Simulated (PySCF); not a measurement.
These 3 structures share the formula C7H8OS. Theory: PBE0-D3(BJ)/def2-SVP geometry optimisation, gas phase (PySCF). One conformer each; no zero-point energy, no entropy. No frequencies were run at this level. Point groups hold within 0.08 Å.

**Question.** Rank from lowest to highest electronic energy at this level (kcal/mol).
A. `[CH3:1][S@:2](=[O:3])[c:4]1[cH:5][cH:6][cH:7][cH:8][cH:9]1` with C1–S2–C4–C5 -79°
B. `[OH:1][CH2:2][c:3]1[cH:4][cH:5][cH:6][cH:7][c:8]1[SH:9]` with H–O1–C2–C3 52°, O1–C2–C3–C4 -120°, C7–C8–S9–H 153° (2-mercaptobenzyl alcohol)
C. `[cH:1]1[cH:2][s:3][c:4]([CH:5]2[CH2:6][O:7][CH2:8]2)[cH:9]1` with S3–C4–C5–C6 -132°

**Answer.** B (0.0), C (32.1), A (33.4).

As drawn, the lowest has an O–H bond and an S–H bond, which the highest lacks; the highest has an S=O bond, which the lowest lacks. Neighbours under 2.5 kcal/mol apart (c1csc(C2COC2)c1 and C[S@](=O)c1ccccc1) can change places with a better method, another conformer or zero-point energy.

```csv
SMILES,E (Eh),E rel (kcal/mol),dipole (D),point group,"A, B, C (MHz)"
OCc1ccccc1S,-744.07305,0.0,2.30,C1,"2013, 1272, 816.4"
c1csc(C2COC2)c1,-744.02186,32.1,1.42,Cs,"3559, 876.2, 782.3"
C[S@](=O)c1ccccc1,-744.01985,33.4,3.88,C1,"3120, 962.3, 820.3"
```

Cost: 3 timed runs behind this (PBE0-D3(BJ)/def2-SVP geometry optimisation; inputs of 17 atoms) needed 86 s to 3.5 min of wall time each, on one thread of Arm Neoverse V2 (where recorded). Some hosts were shared, so the times are rough.
